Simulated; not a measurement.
All-electron atom: neutral oganesson in [Rn] 5f14 6d10 7s2 7p6 (a chosen configuration; the ground configuration is not known). All-electron calculation, scalar-relativistic Kohn-Sham, LB94 model potential, spin-unpolarised, spherical densities, finite nucleus; Fermi nuclear charge, rms radius 6.14 fm (estimated from 0.836 A^(1/3) + 0.57 fm). Program: a radial shooting solver on a logarithmic mesh with Libxc functionals. Some entries of the table are withheld. Estimate them.

orbital  occ.  eigenvalue (hartree)  <r> (bohr)  <r^2> (bohr^2)
1s          2             -8209.338    0.008783       0.0001148
2s          2             -1720.104     0.03700        0.001658
2p          6             -1236.830         (1)             (2)
3s          2             -467.8240     0.09746             (3)
3p          6             -340.0172      0.1091         0.01385
3d         10             -271.1240         (4)         0.01199
4s          2             -138.0574      0.2080         0.04890
4p          6             -96.92117      0.2384         0.06450
4d         10             -70.81140      0.2466         0.06977
4f         14             -47.68306      0.2326         0.06215
5s          2             -38.35190      0.4056          0.1842
5p          6             -24.38314      0.4779          0.2561
5d         10             -14.69144      0.5352          0.3238
6s          2              -8.48000      0.7976          0.7077
5f         14              -5.98629      0.6099          0.4283
6p          6              -4.36101      0.9952           1.105
6d         10                   (5)       1.289           1.879
7s          2              -1.22379       1.762           3.469
7p          6              -0.42564       2.639           7.919

Answer. 
(1) 2p <r> (bohr): 0.03870
(2) 2p <r^2> (bohr^2): 0.001852
(3) 3s <r^2> (bohr^2): 0.01095
(4) 3d <r> (bohr): 0.1013
(5) 6d eigenvalue (hartree): -1.53861

Cost: the calculation behind this took 2.9 s on one thread (processor not recorded).
